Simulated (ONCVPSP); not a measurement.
# PBE ONCV dataset for Pu, scalar-relativistic all-electron reference.

ONCVPSP 4.0.1 input, shortened (lines: element, Z, core and valence counts, functional; n l f; lmax; l rc ep ncon nbas qcut; lloc lpopt rc5 dvloc0; l nproj debl; icmod fcfact rcfact), PBE, scalar-relativistic:

```
  Pu 94.00   14    4        4      upf
    1    0    2.00
    2    0    2.00
    2    1    6.00
    3    0    2.00
    3    1    6.00
    3    2   10.00
    4    0    2.00
    4    1    6.00
    4    2   10.00
    4    3   14.00
    5    0    2.00
    5    1    6.00
    5    2   10.00
    6    0    2.00
    5    3    6.00
    6    1    6.00
    7    0    1.00
    7    1    1.00
    3
    0    3.05    0.00    3    6    1.80
    1    2.55    0.00    4    8    6.70
    2    3.30    0.37    4    8    2.60
    3    1.60    0.00    3    8   11.60
    4    5    1.40    0.00
    0    2    0.40
    1    2    1.10
    2    2    0.90
    3    2    1.50
    3    1.75    1.05
```

In the d channel the program set the typed energies aside and used -0.090, 0.810 Ha.

All-electron outer shells of the reference configuration (PBE, scalar-relativistic, ld1.x):

| shell | level (eV) | outermost node (bohr) | outermost maximum (bohr) |
| --- | --- | --- | --- |
| 6s | -50.58 | 0.75 | 1.29 |
| 6p | -23.94 | 0.85 | 1.56 |
| 7s | -4.79 | 1.69 | 3.43 |
| 5f | -3.48 | 0.42 | 0.99 |
| 7p | -1.67 | 2.17 | 5.05 |

Question: Estimate the cutoffs (Ha) at which the residual kinetic energy of the hardest occupied pseudo-wave falls to 1 and 0.1 mHa per electron.

Answer: 47 Ha and 53 Ha.

Question: Does the potential have ghost states?

Answer: Ghosts flagged at negative energy: s at -186.7 eV, s at -2.80 eV; GHOST(+) flagged for d at 46.1 eV, p at 69.2 eV. A true bound ghost makes a file unfit for plane-wave use.

Question: Which valence shell sets the plane-wave cutoff?

Answer: 5f: 47 Ha for 1 mHa per electron, against 11 Ha for 6p.

Its largest configuration-test error is -113 meV (5f7 6p6 7s0 7p0). 2 of 4 tests not solved or not reliable.

Time and hardware: the ONCVPSP run behind this took 5 s of wall time on one thread (processor not recorded).
